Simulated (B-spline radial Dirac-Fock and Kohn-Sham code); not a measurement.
Magnetic form factor of the 4d shell of Fm⁶³⁺

System: Fm⁶³⁺ in the configuration [Kr] 4d1.

Input of the calculation (task.json; shells as n, l, electrons):

```json
{"items": [{
  "Z": 100,
  "q": 63,
  "cfg": [[1, 0, 2], [2, 0, 2], [2, 1, 6], [3, 0, 2], [3, 1, 6], [3, 2, 10], [4, 0, 2], [4, 1, 6], [4, 2, 1]],
  "A": 257,
  "rrms": 5.8852,
  "do": ["scatter"],
  "s": [0.0, 0.05, 0.1, 0.15, 0.2, 0.25, 0.3, 0.35, 0.4, 0.45, 0.5, 0.6, 0.7, 0.8, 0.9, 1.0, 1.1, 1.2, 1.4, 1.6, 1.8, 2.0, 2.5, 3.0, 3.5, 4.0, 5.0, 6.0],
  "pz": [0, 0.1, 0.2, 0.3, 0.4, 0.5, 0.6, 0.8, 1.0, 1.2, 1.4, 1.6, 1.8, 2.0, 2.5, 3.0, 4.0, 5.0, 7.0, 10.0, 15.0, 20.0, 30.0, 40.0, 60.0, 100.0],
  "hv_scatter": [2000, 10000, 20000, 30000, 50000, 100000, 200000, 500000]
}]}
```

Launch: `python xray_run.py task.json out`

Calculated with a radial B-spline solver, using relativistic Hartree-Fock (Dirac-Fock) wave functions, averaged over the configuration. ⟨j_K⟩ is the integral of the 4d radial density with the spherical Bessel function j_K(4πsr), s = sin θ/λ.

```csv
s (Å⁻¹),⟨j0⟩,⟨j2⟩,⟨j4⟩
0,1.0000,0.0000,0.0000
0.05,0.9985,0.0006,0.0000
0.1,0.9939,0.0024,0.0000
0.15,0.9863,0.0055,0.0000
0.2,0.9757,0.0097,0.0000
0.25,0.9623,0.0150,0.0001
0.3,0.9460,0.0214,0.0002
0.35,0.9272,0.0287,0.0003
0.4,0.9058,0.0370,0.0005
0.45,0.8822,0.0460,0.0008
0.5,0.8563,0.0558,0.0012
0.6,0.7990,0.0771,0.0024
0.7,0.7356,0.0998,0.0043
0.8,0.6677,0.1231,0.0070
0.9,0.5973,0.1460,0.0106
1,0.5262,0.1676,0.0153
1.1,0.4559,0.1872,0.0210
1.2,0.3880,0.2040,0.0277
1.4,0.2642,0.2275,0.0438
1.6,0.1625,0.2360,0.0623
```

Radial moments of the shell: ⟨r²⟩ = 0.08333, ⟨r⁴⟩ = 0.01009, ⟨r⁶⟩ = 0.001586 in powers of bohr.
